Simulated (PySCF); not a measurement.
**²⁹Si chemical shifts**

PySCF 2.14.0 with density-fitted response routines calculation with GFN2-xTB geometry and NMR shieldings at PBE0/pcSseg-1/GIAO; no solvent, single conformer, no relativistic terms, one averaged value for each set of equivalent atoms.

Shieldings were converted by a linear fit to measured shifts: ²⁹Si: δ = 279.94 − 0.822σ (rms 8.9 ppm, 72 shifts, 25.8 ppm with the 6 outliers that the fit left out vs TMS, solution or neat liquid). A few per cent of atoms miss by over 2 rms, more outside the fitted compound classes.

(1) Give the ²⁹Si shifts of `F[Si@@H]([SiH3])P`.

(2) Match the shifts 3.0, -19.6, -88.7 ppm to `CC[Si@]1(O)CC=CO1`, `CO[C@]1(C(C)=O)C[SiH2]1`, `C=C[C@@H]1CC[Si]1(O)O`.

Results:

(1) 
```
                       compound                         environment  δ (ppm)
[F:1][Si@@H:2]([SiH3:3])[PH2:4]  Si2: silicon bonded to F, P, Si, H     25.3
[F:1][Si@@H:2]([SiH3:3])[PH2:4]      Si3: silicon bonded to Si, 3 H    -96.3
```

(2) 3.0: CC[Si@]1(O)CC=CO1 (silicon bonded to 2 C, 2 O, in a 5-membered ring); -19.6: C=C[C@@H]1CC[Si]1(O)O (silicon bonded to 2 C, 2 O, in a 4-membered ring); -88.7: CO[C@]1(C(C)=O)C[SiH2]1 (silicon bonded to 2 C, 2 H, in a 3-membered ring).

Time and hardware: 4 timed runs behind this (PBE0/pcSseg-1 NMR shielding; inputs of 10 to 18 atoms) took 7.8 s to 1.7 min of wall time each, on one thread of various AMD EPYC, Arm Neoverse and Intel Xeon processors. The hosts were shared, so the times are rough.
